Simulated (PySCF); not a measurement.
From one molecule to another.

First species: SnHMe2(NHEt), C4H13NSn.
Structure used (PBE0-D3(BJ)/def2-SVP), in Å, numbered top down from 1:
```xyz
19
C4H13NSn angstrom
Sn     0.2683    1.0411    0.3212
H      0.2343    1.0361    2.0540
C      2.2376    0.5474   -0.3792
H      2.6028   -0.3695    0.1044
H      2.9398    1.3636   -0.1575
H      2.2047    0.3892   -1.4665
C     -0.4335    2.9255   -0.4301
H      0.2302    3.7387   -0.1033
H     -1.4493    3.1346   -0.0657
H     -0.4493    2.8942   -1.5287
N     -0.9548   -0.3692   -0.5292
C     -0.6651   -1.7808   -0.4040
C     -0.9539   -2.4049    0.9570
H     -1.9460   -0.1811   -0.3968
H     -1.2277   -2.3374   -1.1788
H      0.3984   -1.9415   -0.6563
H     -0.3587   -1.9237    1.7507
H     -0.7246   -3.4830    0.9682
H     -2.0160   -2.2857    1.2254
```

Second species: C₃H₆Se.
Structure used (PBE0-D3(BJ)/def2-SVP), in Å, numbered top down from 1:
```xyz
10
C3H6Se angstrom
C     -1.052    0.640    0.019
C     -0.014   -0.425   -0.332
C      1.315   -0.149    0.277
Se     2.848   -0.026   -0.565
H     -1.184    0.734    1.108
H     -2.029    0.386   -0.418
H     -0.751    1.624   -0.370
H      0.091   -0.537   -1.421
H     -0.356   -1.402    0.064
H      1.303   -0.001    1.369
```

Levels: CAM-B3LYP/def2-SVPD for HOMO energy, LUMO energy, HOMO–LUMO gap and static isotropic polarisability; TDDFT CAM-B3LYP/def2-SVPD for lowest singlet excitation; TDA CAM-B3LYP/def2-SVPD for lowest triplet excitation (Tamm–Dancoff). Geometries: PBE0-D3(BJ)/def2-SVP. Each species is one conformer at its optimised geometry, gas phase (atoms past krypton carry core potentials, spin–orbit coupling is left out); the electronic structure was computed with PySCF and density fitting.

The conformers computed, where there is a choice (atom-mapped SMILES and torsion angles):
- `[CH3:1][CH2:2][CH:3]=[Se:4]`: C1–C2–C3–Se4 -125°

```
                                property  column X  column Y
                             HOMO energy  -7.61 eV  -7.48 eV
                             LUMO energy   0.97 eV  -1.32 eV
                           HOMO–LUMO gap   8.58 eV   6.16 eV
               lowest singlet excitation   5.60 eV   2.07 eV
lowest triplet excitation (Tamm–Dancoff)   5.10 eV   1.62 eV
         static isotropic polarisability   99.7 au   68.4 au
```

Which column belongs to which species?

Column X is the first species and column Y the second. The first has 19 atoms and 94 electrons, the second 10 and 58.

How does each property change from the first species to the second?

HOMO energy +0.13 eV; LUMO energy -2.29 eV; HOMO–LUMO gap -2.42 eV; lowest singlet excitation -3.53 eV; lowest triplet excitation (Tamm–Dancoff) -3.48 eV; static isotropic polarisability -31.3 au.

On the first: S1 lies 2.98 eV below the HOMO–LUMO gap. The vertical singlet–triplet gap S1 − T1 is 0.50 eV (TDDFT singlet less Tamm–Dancoff triplet). Atoms past krypton carry effective core potentials; spin–orbit coupling is left out.

On the second: 1 of the 10 computed singlets lies in the visible range (750 to 380 nm, 1.65 to 3.26 eV), with an oscillator strength of 0.000. The vertical singlet–triplet gap S1 − T1 is 0.45 eV (TDDFT singlet less Tamm–Dancoff triplet; S1: HOMO→LUMO, weight 0.99; T1: HOMO→LUMO, weight 0.99). The calculation is non-relativistic and has no spin–orbit coupling, an omission that weighs most on selenium.

Of two timed runs behind this (TDDFT CAM-B3LYP/def2-SVPD; inputs of 10 to 19 atoms), the shorter needed 58 s of wall time and the longer 2.9 min, on one thread of Intel Xeon at 2.5 GHz (where recorded). Some hosts were shared, so the times are rough.
